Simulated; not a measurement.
Species: Og I. Configuration: [Rn] 5f14 6d10 7s2 7p6 (a chosen configuration; the ground configuration is not known).

All-electron calculation, Dirac Kohn-Sham, XLYP, spin-unpolarised, spherical densities, point nucleus. Program: a radial shooting solver on a logarithmic mesh with Libxc functionals.

Energy parts (eV):
total: -1502158.89
kinetic: 2417276.13
electron-nucleus: -4418161.26
Hartree: 520444.59
exchange-correlation: -21718.35

Orbitals (lengths in bohr, moments of r in powers of bohr; <r^-3> diverges for s and p1/2):
orbital  occ.  eigenvalue (eV)   <1/r>      <r^2>       <r>  <r^-3>
1s1/2       2        -224893.5   229.8  0.0001120  0.008648       -
2s1/2       2        -47054.23   62.86   0.001580   0.03558       -
2p1/2       2        -45562.10   62.11  0.0009976   0.02722       -
2p3/2       4        -30596.52   30.63   0.002155   0.04196   91060
3s1/2       2        -12758.39   21.24    0.01069   0.09573       -
3p1/2       2        -12120.15   20.94   0.009311   0.08836       -
3p3/2       4        -8459.972   12.57    0.01537    0.1147   25430
3d3/2       4        -7627.708   12.47    0.01117   0.09743    4624
3d5/2       6        -7058.676   11.44    0.01266    0.1042    2921
4s1/2       2        -3754.528   8.823    0.04822    0.2060       -
4p1/2       2        -3455.954   8.634    0.04676    0.2019       -
4p3/2       4        -2393.975   5.819    0.07071    0.2493    7648
4d3/2       4        -1983.959   5.651    0.06645    0.2401    1375
4d5/2       6        -1826.360   5.279    0.07294    0.2519   833.4
4f5/2       6        -1290.751   5.074    0.06129    0.2307   230.6
4f7/2       8        -1243.591   4.936    0.06409    0.2362   206.3
5s1/2       2        -1038.571   4.042     0.1833    0.4044       -
5p1/2       2        -905.3460   3.898     0.1895    0.4102       -
5p3/2       4        -589.0806   2.817     0.2807    0.5001    2275
5d3/2       4        -411.4810   2.621     0.3090    0.5223   376.6
5d5/2       6        -369.4223   2.467     0.3386    0.5471   223.4
5f5/2       6        -156.2627   2.137     0.4244    0.6066   49.26
5f7/2       8        -146.4917   2.081     0.4442    0.6207   43.40
6s1/2       2        -222.5345   1.839     0.7104    0.7990       -
6p1/2       2        -171.6794   1.715     0.7935    0.8431       -
6p3/2       4         -96.0844   1.261      1.246     1.056   514.3
6d3/2       4         -38.7722   1.036      1.808     1.264   63.98
6d5/2       6         -31.8447  0.9657      2.054     1.346   36.12
7s1/2       2         -27.6313  0.7445      3.576     1.788       -
7p1/2       2         -14.5889  0.6294      4.920     2.086       -
7p3/2       4          -5.3544  0.4209      10.39     3.006   50.10

The highest occupied level is 7p3/2 at -5.354 eV. The density falls to 0.001 e/bohr^3 at r = 4.89 bohr. Summed over all electrons, <r^2> = 99.63 bohr^2, which gives a Langevin (diamagnetic) susceptibility term of -78.9 x 10^-6 cm^3/mol.

Timing: the run behind this took 0.26 s of wall time on one thread (processor not recorded).
